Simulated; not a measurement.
One change: `FB(Cl)Cl` becomes `CCB(Cl)Cl`.

PBE0-D4/def2-TZVP geometries, multiplicity 1. Each molecule was computed in one conformer, which needn't be the lowest.

| property | `FB(Cl)Cl` |
| --- | --- |
| LUMO energy (B3LYP/def2-TZVPP) / eV | -1.23 |
| LUMO energy (ωB97M-V/def2-TZVPP) / eV | 1.18 |
| size of the dipole moment (B3LYP/def2-TZVPP) / D | 0.31 |
| zero-point energy (PBE0-D4/def2-TZVP) / kJ/mol | 24.4 |
| HOMO energy (B3LYP/def2-TZVPP) / eV | -9.13 |
| ideal-gas entropy at 298 K and 1 bar (rigid rotor, harmonic PBE0-D4/def2-TZVP) / J/(mol·K) | 287 |

Task: What does the change do to each property? (Best estimate.)

Result: The calculation gave: 
```json
{"property": "LUMO energy (B3LYP/def2-TZVPP) / eV", "`CCB(Cl)Cl`": "-1.36", "shift": "-0.13"}
{"property": "LUMO energy (ωB97M-V/def2-TZVPP) / eV", "`CCB(Cl)Cl`": "0.93", "shift": "-0.25"}
{"property": "size of the dipole moment (B3LYP/def2-TZVPP) / D", "`CCB(Cl)Cl`": "1.45", "shift": "1.14"}
{"property": "zero-point energy (PBE0-D4/def2-TZVP) / kJ/mol", "`CCB(Cl)Cl`": "188.8", "shift": "164.4"}
{"property": "HOMO energy (B3LYP/def2-TZVPP) / eV", "`CCB(Cl)Cl`": "-8.61", "shift": "0.52"}
{"property": "ideal-gas entropy at 298 K and 1 bar (rigid rotor, harmonic PBE0-D4/def2-TZVP) / J/(mol·K)", "`CCB(Cl)Cl`": "345", "shift": "58"}
```

With PBE0 the HOMO rises by 0.56 eV and the LUMO falls by 0.15 eV, so the gap narrows by about 0.71 eV. PBE moves the HOMO by 0.48 eV and ωB97M-V by 0.55 eV. The zero-point energy changes by 164.4 kJ/mol with +18 modes. Dipoles are sizes alone; their direction can turn. Modes under 60 cm⁻¹, often nearly free rotors, make the harmonic entropy too high.

B3LYP here is the variant with VWN-RPA as its local correlation; programs differ in this.

Positive LUMOs are unbound, so they and the gaps depend on the basis.

Wall times of runs on species here (4 to 10 atoms): PBE0-D4/def2-TZVPP single point (2 runs), 0.95 to 3.2 s each; B97M-V/def2-TZVPP single point (2 runs), 2.6 to 8.5 s each; wB97M-V/def2-TZVPP single point (2 runs), 3.4 to 12 s each; PBE0-D4/def2-TZVP relaxation (2 runs), 5 to 32 s each; PBE0-D4/def2-TZVP vibrational analysis (2 runs), 12 s to 2.4 min each. They ran on 4 threads of Arm Neoverse V1. The hosts were shared, and the program was a development build.
